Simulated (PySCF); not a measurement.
## Cl–Si bond dissociation enthalpy (kJ/mol), weakest such bond computed

Level of theory: M06-2X/def2-TZVP single points in PySCF, grid level 3; every species was optimised with PBE0-D3(BJ)/def2-SVP. Enthalpies at 298.15 K use unscaled PBE0-D3(BJ)/def2-SVP harmonic frequencies.

```jsonl
{"molecule": "tetrachlorosilane, Cl[Si](Cl)(Cl)Cl (Cl4Si)", "value": "450", "site or products": "Cl• + Cl[Si](Cl)Cl"}
{"molecule": "[SiH3]Cl (ClH3Si)", "value": "453", "site or products": "SiH3• + Cl•"}
{"molecule": "trichlorosilane, Cl[SiH](Cl)Cl (Cl3HSi)", "value": "457", "site or products": "Cl• + Cl[SiH]Cl"}
{"molecule": "dichlorosilane, Cl[SiH2]Cl (Cl2H2Si)", "value": "459", "site or products": "Cl• + [SiH2]Cl"}
{"molecule": "C=N[SiH2]Cl (CH4ClNSi)", "value": "462", "site or products": "C=N[SiH2] + Cl•"}
{"molecule": "methyltrichlorosilane, C[Si](Cl)(Cl)Cl (CH3Cl3Si)", "value": "464", "site or products": "C[Si](Cl)Cl + Cl•"}
```

Gas phase, one low conformer a species, no spin-orbit coupling; the best conformer of a species may have been missed, which can turn small differences round.

Time and hardware: 6 timed runs behind this (inputs of 5 to 8 atoms) took 39 s to 10 min of wall time each (median 3 min), on one thread of various Arm Neoverse and Intel Xeon processors. The hosts were shared with other jobs.
